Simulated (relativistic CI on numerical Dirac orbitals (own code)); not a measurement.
Pa8+: q coefficients and field-shift factors

Calculated at this level of theory: Dirac-Coulomb-Breit CI, separate exchange-only KLI orbitals for each configuration, derivatives by finite differences, unscaled Slater integrals, QED left out (own radial code, finite nucleus).

Configuration list (outside the closed core [Xe] 4f14 5d10): 6s²6p³, 6s²6p²5f, 6s6p⁴, 6s²6p²6d, 6p⁵, 6s²6p5f6d, 6s²6p5f², 6s²5f³, 6s²5f²6d, 6s²6p6d², 6s²5f6d², 6s²6d³. Double excitations out of closed p, d and f shells are left out; levels of such configurations are missing from the list, as are those of other unlisted configurations, and high levels can miss mixing partners.

With x = (α/α₀)² − 1 an excitation energy changes as ω = ω₀ + qx; K = 2q/ω₀ is the relative enhancement. Terms are leading LS components, so labels can repeat. The field-shift factor is F = δν/δ⟨r²⟩ for the transition from the lowest level.

Lowest level 6s²6p³ ²P°3/2.

| Level | ω₀ (cm⁻¹) | q (cm⁻¹) | K | F (GHz/fm²) |
| --- | --- | --- | --- | --- |
| 6s²6p³ ⁴S°3/2 | 79501.2 | 126200 | 3.17 | -57.5 |
| 6s²6p³ ²D°5/2 | 86883.1 | 105100 | 2.42 | -46.3 |
| 6s²6p²5f ⁴G°5/2 | 99132.6 | 73900 | 1.49 | -29.8 |
| 6s²6p³ ²P°1/2 | 101925.4 | 129000 | 2.53 | -65.1 |
| 6s²6p²5f ²F°7/2 | 105725.4 | 58480 | 1.11 | -17.3 |
| 6s²6p²5f ²G°7/2 | 171031.7 | 175300 | 2.05 | -78 |
| 6s²6p²5f ⁴G°5/2 | 172726.8 | 176000 | 2.04 | -78.4 |
| 6s²6p²5f ⁴F°3/2 | 176156.9 | 201000 | 2.28 | -93.6 |
| 6s²6p²5f ⁴G°9/2 | 179570.2 | 180300 | 2.01 | -77.8 |
| 6s²6p²5f ⁴D°7/2 | 179645.6 | 181900 | 2.03 | -77.8 |
| 6s²6p²5f ⁴F°3/2 | 181618.6 | 209200 | 2.3 | -98.4 |
| 6s²6p²5f ⁴F°9/2 | 183192.6 | 179400 | 1.96 | -76.6 |
| 6s²6p²5f ²D°5/2 | 184518.8 | 182000 | 1.97 | -76.8 |

At this charge configurations can still be misplaced by up to about 7 % of their energy. Levels and lines within the n = 5 or 6 shells can be off by up to 10 % or somewhat more, and those that change n by about 2 %, since core polarisation is missing. Levels that differ in their count of f electrons can be misplaced by several ten thousand cm⁻¹, since the correlation energy of f electrons is missing or only estimated; rates across such gaps can be off by orders of magnitude.
